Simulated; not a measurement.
Species: the europium ion Eu3+. Configuration: [Xe] 4f6.

Calculated with a radial shooting solver on a logarithmic mesh with Libxc functionals: scalar-relativistic Kohn-Sham, exchange-only LDA, spin-polarised, spherical densities, point nucleus; open shells are filled with parallel spins first (spin-orbit coupling, left out, can overturn this in heavy ions).

Energy parts (hartree):
part                   energy
total             -10829.2782
kinetic            11604.9433
electron-nucleus  -26347.2569
Hartree             4140.7555
exchange            -227.7201

Orbitals (lengths in bohr, moments of r in powers of bohr; <r^-3> diverges for s and p1/2; r(90%) holds 90 % of the orbital's charge):
| orbital | occ. | eigenvalue (hartree) | <1/r> | <r^2> | r(90%) | <r^-3> |
|---|---|---|---|---|---|---|
| 1s up | 1 | -1776.925 | 70.18 | 0.0006801 | 0.0404 | - |
| 1s down | 1 | -1776.925 | 70.18 | 0.0006801 | 0.0404 | - |
| 2s up | 1 | -292.7177 | 16.26 | 0.01070 | 0.147 | - |
| 2s down | 1 | -292.7148 | 16.26 | 0.01069 | 0.147 | - |
| 2p up | 3 | -261.0233 | 15.23 | 0.008598 | 0.137 | 10770 |
| 2p down | 3 | -261.0213 | 15.23 | 0.008597 | 0.137 | 10770 |
| 3s up | 1 | -65.29036 | 5.953 | 0.07139 | 0.367 | - |
| 3s down | 1 | -65.20333 | 5.958 | 0.07127 | 0.366 | - |
| 3p up | 3 | -55.42743 | 5.606 | 0.07150 | 0.372 | 2240 |
| 3p down | 3 | -55.34111 | 5.612 | 0.07136 | 0.371 | 2245 |
| 3d up | 5 | -42.20183 | 5.323 | 0.06018 | 0.353 | 303.3 |
| 3d down | 5 | -42.13441 | 5.328 | 0.06002 | 0.352 | 304.0 |
| 4s up | 1 | -13.89861 | 2.511 | 0.3615 | 0.813 | - |
| 4s down | 1 | -13.69441 | 2.511 | 0.3614 | 0.813 | - |
| 4p up | 3 | -10.64810 | 2.310 | 0.4080 | 0.871 | 500.6 |
| 4p down | 3 | -10.44486 | 2.310 | 0.4082 | 0.872 | 500.2 |
| 4d up | 5 | -6.11752 | 2.033 | 0.4930 | 0.980 | 56.53 |
| 4d down | 5 | -5.91694 | 2.031 | 0.4948 | 0.982 | 56.37 |
| 4f up | 6 | -1.22941 | 1.494 | 0.9684 | 1.47 | 7.538 |
| 4f down | 0 | -1.05052 | 1.457 | 1.080 | 1.57 | 7.229 |
| 5s up | 1 | -2.67171 | 0.9901 | 2.023 | 1.93 | - |
| 5s down | 1 | -2.55974 | 0.9719 | 2.087 | 1.96 | - |
| 5p up | 3 | -1.85624 | 0.8462 | 2.704 | 2.25 | 74.05 |
| 5p down | 3 | -1.77060 | 0.8251 | 2.823 | 2.30 | 69.29 |
| 5d up | 0 | -0.87854 | 0.5886 | 5.422 | 3.26 | 4.703 |
| 5d down | 0 | -0.83822 | 0.5651 | 5.810 | 3.38 | 4.185 |
| 6s up | 0 | -0.79197 | 0.4086 | 10.99 | 4.45 | - |
| 6s down | 0 | -0.77407 | 0.4022 | 11.36 | 4.53 | - |

The highest occupied level is 4f up at -33.454 eV. Summed over all electrons, <r^2> = 35.86 bohr^2, which gives a Langevin (diamagnetic) susceptibility term of -28.4 x 10^-6 cm^3/mol. Spin moment in Bohr magnetons: 6.

The calculation behind this took 0.26 s (wall time) on one thread (processor not recorded).
